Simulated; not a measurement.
Task: The oganesson ion Og10+ is in [Rn] 5f14 6d8. Method: scalar-relativistic Kohn-Sham, PBE, spin-polarised, spherical densities, finite nucleus; Fermi nuclear charge, rms radius of each element as measured or else 0.836 A^(1/3) + 0.57 fm; computed with a radial shooting solver on a logarithmic mesh with Libxc functionals. Open shells are filled with parallel spins first. One electron is removed from 6d, 6s, 6p, 5f in turn, with full relaxation. Which removal costs least, and what does each cost?

Result: 6d 171.94 eV; 6p 254.19 eV; 5f 305.91 eV; 6s 368.16 eV. The 6d electron leaves first.

Run times: 5 timed runs behind this needed 0.47 to 0.61 s of wall time each (median 0.59 s), on one thread (processor not recorded).
